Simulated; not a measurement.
The numbers below are computed, except where a source is named.
Species: La2+. Configuration: [Kr] 4d10 5s2 5p5.75 5d1 6s0.25 (fractional occupations, a model configuration). Code: a radial shooting solver on a logarithmic mesh with Libxc functionals. Model: scalar-relativistic Kohn-Sham, LDA (Slater exchange, Perdew-Zunger correlation), spin-polarised, spherical densities, finite nucleus; open shells are filled with parallel spins first (spin-orbit coupling, left out, can overturn this in heavy ions); Fermi nuclear charge, rms radius 4.855 fm.

Normalised radial functions P(r) = r R(r), r in bohr:

r	5s down
0.002939	0.0797
0.003951	0.0977
0.005355	0.1173
0.007257	0.1356
0.009757	0.1477
0.01322	0.1474
0.01792	0.1245
0.02409	0.0715
0.03265	-0.0184
0.0439	-0.1279
0.0595	-0.2220
0.08064	-0.2286
0.1084	-0.0938
0.1469	0.1592
0.1991	0.3472
0.2677	0.2398
0.3628	-0.1789
0.4918	-0.5149
0.6611	-0.3166
0.896	0.3529
1.214	0.8933
1.633	0.8915
2.213	0.5175
2.999	0.1768
4.032	0.0344
5.464	0.0030
7.405	0.0001
9.956	0.0000

5s down: eigenvalue -52.568 eV, 4 radial nodes at r = 0.0309, 0.122, 0.323, 0.773 bohr, <r> = 1.54 bohr, 90 % of the charge inside 2.21 bohr.

The calculation behind this needed 0.23 s of wall time on one thread of Arm Neoverse V2. The host was shared, so the time is rough.
